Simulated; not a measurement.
`[CH3][AlH][CH2][TeH]` + `C=CO[SiH2]C` → `[CH3][AlH][O][SiH2]C` + `C=CC[TeH]`  (redistribution)

Program: an electronic-structure code. Geometries: PBE0-D4/def2-TZVP. ΔE: electronic, gas phase. CCSD(T)/CBS is the MP2 limit (def2-TZVPP, def2-QZVPP) plus CCSD(T) − MP2 in def2-TZVPP, frozen cores. DFT in def2-TZVPP. B3LYP here is the variant with VWN-RPA as its local correlation; programs differ in this. def2 core potentials past Kr. For Te outer-core shells are correlated without core-valence functions, which leaves a few kJ/mol of doubt a bond. One conformer a species, not always the lowest. Close contacts that the SMILES don't draw, and that count in the energies: Te···Al 2.86 Å in `[CH3][AlH][CH2][TeH]`.

CCSD(T)/CBS gives -170.3 kJ/mol.

Question: Another level gave -167.0 kJ/mol. Which?
A. ωB97X-V/def2-TZVPP
B. r2SCAN-D4/def2-TZVPP
C. PBE-D4/def2-TZVPP
D. B3LYP/def2-TZVPP

Answer: A. ωB97X-V -167.0, PBE-D4 -148.9, B3LYP -177.0, r2SCAN-D4 -160.6 kJ/mol.

Largest T1 diagnostic among the species: 0.012.

The D4 term adds +5.3 kJ/mol with B3LYP and +2.7 kJ/mol with PBE0; it sums over pairs of atoms, weighted by their polarisabilities, and B3LYP, whose exchange is more repulsive, gets the larger term. From PBE to PBE0 (25 % exact exchange), in def2-TZVPP and without D4, ΔE moves by −7.3 kJ/mol. In def2-TZVPP, CCSD(T) changes the Hartree–Fock value by +24.8 kJ/mol (the triples alone add +6.1 kJ/mol) and MP2 changes it by +19.7 kJ/mol.

CCSD(T)/CBS has its own doubt, a few kJ/mol and more with outer-core shells, so smaller differences from it don't rank the levels.

Wall times of runs on species here (10 to 14 atoms): PBE-D4/def2-TZVPP single point (4 runs), 1.3 to 25 s each on 2 to 4 threads, plus one NVIDIA H100 GPU for one of the runs; CCSD(T)/def2-TZVPP single point (4 runs), 25 s to 3.5 min each on 2 to 4 threads, plus one NVIDIA H100 GPU for one of the runs. They ran on various AMD EPYC and Arm Neoverse processors (where recorded). Some hosts and some GPUs were shared, and the program was a development build.
